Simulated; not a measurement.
Computed with an electronic-structure code on PBE0-D4/def2-TZVP structures; ΔE is electronic, products minus reactants. CCSD(T)/CBS is the MP2 limit (def2-TZVPP, def2-QZVPP) plus CCSD(T) − MP2 in def2-TZVPP, frozen cores. Functionals use def2-TZVPP. B3LYP here is the variant with VWN-RPA as its local correlation; programs differ in this. HSE06 is defined as in plane-wave codes. For Ga, Ge outer-core shells are correlated without core-valence functions, which leaves a few kJ/mol of doubt a bond. Scalar relativity is left out up to krypton.

Reaction (formal exchange of groups at a Ge–C bond): `[GeH3][CH]1BOB1` + `[F][GaH][Cl]` → `[F][Ga]([Cl])[GeH3]` + `B1CBO1`

```
             level  ΔE (kJ/mol)  difference from CCSD(T)/CBS
       LDA (SPW92)        -45.7                         -7.9
            PBE-D4        -48.6                        -10.8
         revPBE-D4        -43.5                         -5.7
           BLYP-D4        -49.4                        -11.6
         r2SCAN-D4        -43.2                         -5.4
            B97M-V        -34.8                          3.0
          B3LYP-D4        -47.6                         -9.8
        r2SCANh-D4        -42.8                         -5.0
        r2SCAN0-D4        -42.2                         -4.4
          HSE06-D4        -45.2                         -7.4
      CAM-B3LYP-D4        -44.3                         -6.5
           ωB97M-V        -40.6                         -2.8
            B2PLYP        -43.8                         -6.0
          PBE-QIDH        -37.3                          0.5
               PBE        -51.6                        -13.8
            revPBE        -52.8                        -15.0
              BLYP        -56.3                        -18.5
            r2SCAN        -44.0                         -6.2
              PBE0        -47.6                         -9.8
             B3LYP        -52.4                        -14.6
           r2SCANh        -43.6                         -5.8
           r2SCAN0        -43.1                         -5.3
             HSE06        -47.5                         -9.7
             BHLYP        -47.3                         -9.5
         CAM-B3LYP        -46.7                         -8.9
           LC-ωPBE        -40.0                         -2.2
RPA@PBE/def2-TZVPP        -31.8                          6.0
       HF/def2-SVP        -42.1                         -4.3
      MP2/def2-SVP        -32.6                          5.2
     CCSD/def2-SVP        -39.5                         -1.7
  CCSD(T)/def2-SVP        -38.0                         -0.2
     HF/def2-TZVPP        -39.7                         -1.9
    MP2/def2-TZVPP        -29.6                          8.2
SCS-MP2/def2-TZVPP        -30.5                          7.3
   CCSD/def2-TZVPP        -36.3                          1.5
CCSD(T)/def2-TZVPP        -34.6                          3.2
    MP2/def2-QZVPP        -31.2                          6.6
SCS-MP2/def2-QZVPP        -31.4                          6.4
      HF/CBS(def2)        -39.0                         -1.2
    CCSD/CBS(def2)        -39.4                         -1.6
       CCSD(T)/CBS        -37.8                            0
```

Largest T1 diagnostic among the species: 0.014.

The D4 term adds +4.8 kJ/mol with B3LYP and +2.5 kJ/mol with PBE0; it sums over pairs of atoms, weighted by their polarisabilities, and B3LYP, whose exchange is more repulsive, gets the larger term. Leaving LDA and LC-ωPBE aside and taking each functional with its dispersion term where it has one, the values spread over 14.6 kJ/mol, from BLYP-D4 to B97M-V. LDA lies +5.9 kJ/mol from PBE without D4.

CCSD(T)/CBS has its own doubt, a few kJ/mol and more with outer-core shells, so smaller differences from it don't rank the levels.

Wall times of runs on species here (4 to 11 atoms): revPBE-D4/def2-TZVPP single point (4 runs), 1.3 to 2.5 s each; LC-wPBE/def2-TZVPP single point (3 runs), 1.7 to 4.2 s each; B3LYP-D4/def2-TZVPP single point (4 runs), 2.5 to 7.5 s each; r2SCANh-D4/def2-TZVPP single point (4 runs), 2.8 to 9 s each; MP2/def2-QZVPP single point (4 runs), 9 to 29 s each; PBE0-D4/def2-TZVP vibrational analysis (4 runs), 40 s to 2.8 min each. They ran on 2 to 4 threads of Arm Neoverse V1 or Intel Xeon 6975P-C (where recorded). Some hosts were shared with other jobs. The program was a development build.
